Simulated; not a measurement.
Question: Mt4+, 105 electrons, occupied as [Rn] 5f14 6d(3/2: 3, 5/2: 0) 7s2 (not the ground configuration). Calculated with a radial shooting solver on a logarithmic mesh with Libxc functionals: Dirac Kohn-Sham, BLYP, spin-unpolarised, spherical densities, finite nucleus; Fermi nuclear charge, rms radius 6.02 fm (estimated from 0.836 A^(1/3) + 0.57 fm).

Spin-orbit splittings of the eigenvalues, e(l+1/2) - e(l-1/2), with zeta = 2 splitting/(2l+1) and mean radii in bohr:

| shell | occ. | splitting (eV) | zeta (eV) | <r> j=l-1/2 | <r> j=l+1/2 |
|---|---|---|---|---|---|
| 2p | 6 | 9298 | 6199 | 0.03319 | 0.04605 |
| 3p | 6 | 2233 | 1489 | 0.1038 | 0.1267 |
| 3d | 10 | ? | ? | 0.1082 | 0.1145 |
| 4p | 6 | 629.0 | 419.3 | 0.2364 | 0.2786 |
| 4d | 10 | 104.6 | 41.82 | 0.2703 | 0.2818 |
| 4f | 14 | 30.40 | 8.684 | 0.2615 | 0.2669 |
| 5p | 6 | 175.9 | 117.3 | 0.4883 | 0.5730 |
| 5d | 10 | 25.28 | 10.11 | 0.6107 | 0.6370 |
| 5f | 14 | 4.945 | 1.413 | 0.7645 | 0.7833 |
| 6p | 6 | 34.58 | 23.05 | 1.071 | 1.295 |
| 6d | 3 | 3.100 | 1.240 | 1.630 | 1.713 |

Estimate the 3d splitting.

Answer: 394.9 eV (zeta = 158.0 eV).

Run time: the run behind this needed 0.34 s of wall time on one thread (processor not recorded).
